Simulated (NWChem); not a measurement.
# CH3NOSi; SMILES N1=CO[SiH2]1

```xyz
7

C     -0.0651    -1.1705     0.0000
N     -1.1655    -0.4803     0.0000
Si    -0.0360     0.9101     0.0000
O      1.1122    -0.4463     0.0000
H      0.0412    -2.2763     0.0000
H      0.0574     1.7454     1.2387
H      0.0574     1.7454    -1.2387
```
Atoms are numbered in this order, from 1.

Results from NWChem. The geometry was optimised at PBE-D3(BJ)/def2-SVP. B3LYP is NWChem's, with the RPA form of VWN correlation. Vertical excitations in the gas phase; the lowest state need not have the same character in each row.

```
level                           lowest excitation, singlet (eV)  oscillator strength of that lowest state  lowest state with f > 0.02, singlet (eV)  oscillator strength of that bright state  orbital gap (eV)
------------------------------  -------------------------------  ----------------------------------------  ----------------------------------------  ----------------------------------------  ----------------
PBE/def2-SVP, full TDDFT                                    [?]                                     0.004                                       [?]                                       [?]               [?]
B3LYP/def2-SVP, full TDDFT                                 5.46                                     0.001                                      6.60                                     0.051              7.01
CAM-B3LYP/def2-SVP, full TDDFT                             5.55                                     0.001                                      6.73                                     0.061             10.04
PBE0/def2-SVP, full TDDFT                                  5.55                                     0.001                                      6.72                                     0.053              7.52
```

Task: What belongs in the gaps?

Result: 
- PBE/def2-SVP, full TDDFT, lowest excitation, singlet (eV): 5.11
- PBE/def2-SVP, full TDDFT, lowest state with f > 0.02, singlet (eV): 6.31
- PBE/def2-SVP, full TDDFT, oscillator strength of that bright state: 0.034
- PBE/def2-SVP, full TDDFT, orbital gap (eV): 4.98
